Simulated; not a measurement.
Problem. The mean radii <r> (bohr) of the occupied orbitals of an atom or ion are listed with their occupations. All-electron calculation, scalar-relativistic Kohn-Sham, exchange-only PBE, spin-polarised, spherical densities, finite nucleus; Fermi nuclear charge, rms radius of each element as measured or else 0.836 A^(1/3) + 0.57 fm. Program: a radial shooting solver on a logarithmic mesh with Libxc functionals.

orbital  occ.      <r>
1s down     1  0.01410
1s up       1  0.01410
2s up       1  0.05924
2s down     1  0.05924
2p up       3  0.05486
2p down     3  0.05486
3s up       1   0.1528
3s down     1   0.1528
3p up       3   0.1565
3p down     3   0.1565
3d up       5   0.1422
3d down     5   0.1422
4s up       1   0.3318
4s down     1   0.3319
4p up       3   0.3565
4p down     3   0.3565
4d up       5   0.3707
4d down     5   0.3707
4f up       7   0.3703
4f down     7   0.3703
5s up       1   0.6981
5s down     1   0.6977
5p up       3   0.7860
5p down     3   0.7855
5d up       5   0.9332
5d down     5   0.9319
6s up       1    1.553
6s down     1    1.549
6p up       3    1.907
6p down     3    1.901
6d up       1    2.933
5f up       1    1.689

Name the element and its charge. Open shells, if any, are filled with parallel spins first.

Solution. Z = 90, thorium, charge +2: Th2+ in [Rn] 5f1 6d1. The 1s radius gives Z: for a bare nucleus <r> = (2 gamma + 1)/(2Z) with gamma = sqrt(1 - (Z/c)^2), 0.01393 bohr for Z = 90, and screening makes it slightly larger (0.01410 here). The occupations add up to 88, and the charge is Z minus that.

The calculation behind this took 0.3 s of wall time on one thread (processor not recorded).
